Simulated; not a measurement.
Polarisability of the berkelium ion Bk3+, [Rn] 5f8, at imaginary frequency. All-electron calculation, scalar-relativistic Kohn-Sham, LDA (Slater exchange, Perdew-Wang correlation), spin-unpolarised, spherical densities, finite nucleus; Fermi nuclear charge, rms radius 5.82 fm (estimated from 0.836 A^(1/3) + 0.57 fm). Program: a radial shooting solver on a logarithmic mesh with Libxc functionals. Response by self-consistent Sternheimer equations with the Hartree and adiabatic LDA kernel, the relativistic mass of each level held fixed and spin-orbit coupling left out.

| w (hartree) | alpha1(iw) (bohr^3) |
|---|---|
| 0.00266 | 8.165 |
| 0.0143 | 8.161 |
| 0.0360 | 8.143 |
| 0.0697 | 8.083 |
| 0.118 | 7.943 |
| 0.186 | 7.672 |
| 0.280 | 7.235 |
| 0.413 | 6.624 |
| 0.605 | 5.835 |
| 0.892 | 4.828 |
| 1.35 | 3.611 |
| 2.12 | 2.335 |
| 3.59 | 1.242 |
| 6.94 | 0.4875 |
| 17.5 | 0.1112 |

Static values: alpha1 = 8.165 bohr^3 (1.210 angstrom^3; uncoupled 18.00). C6 = 58.25, triple-dipole C9 = 317.0 atomic units. One-pole (London) frequency 4 C6 / (3 alpha1^2) = 1.165 hartree, against 1.179 for minus the highest occupied eigenvalue.

Run time: the calculation behind this took 0.9 s (wall time) on one thread (processor not recorded).
